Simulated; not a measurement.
Reactions of C₅H₈, SMILES `C#CCCC`.

Program: an electronic-structure code. Geometries: PBE0-D4/def2-TZVP. ΔE: electronic, gas phase. CCSD(T)/CBS is the MP2 limit (def2-TZVPP, def2-QZVPP) plus CCSD(T) − MP2 in def2-TZVPP, frozen cores. This one scheme is used for every species. Triplets are unrestricted, without spin–orbit coupling. One conformer a species, not always the lowest.

Task: Order these by ΔE at CCSD(T)/CBS, lowest first. (Estimate.)
A. `C#CCCC` → `C=C=C(C)C`
B. `C#CCCC` → `CC1=CC1C`
C. `C#CCCC` + `COC(=O)O` → `CCCOC(=O)OC` + acetylene
D. `C#CCCC` + `CCCC` → `CCCC(C)CC` + acetylene
E. `C#CCCC` → `C1C[C@H]2C[C@@H]12`
F. `C#CCCC` → `C#CCC` + `[CH2]` (triplet)
G. `C#CCCC` → `C=C=CCC`

Result: A (-12.5 kJ/mol), G (-1.3 kJ/mol), E (+7.9 kJ/mol), D (+18.5 kJ/mol), C (+52.9 kJ/mol), B (+67.8 kJ/mol), F (+436.7 kJ/mol).

Largest T1 diagnostic: 0.014, for `COC(=O)O`.

Wall times of runs on species here: PBE0-D4/def2-TZVP vibrational analysis (9 runs), 1.9 s to 3.1 min each. They ran on 2 to 4 threads of various AMD EPYC and Arm Neoverse processors (where recorded). Some shared hosts; development build.
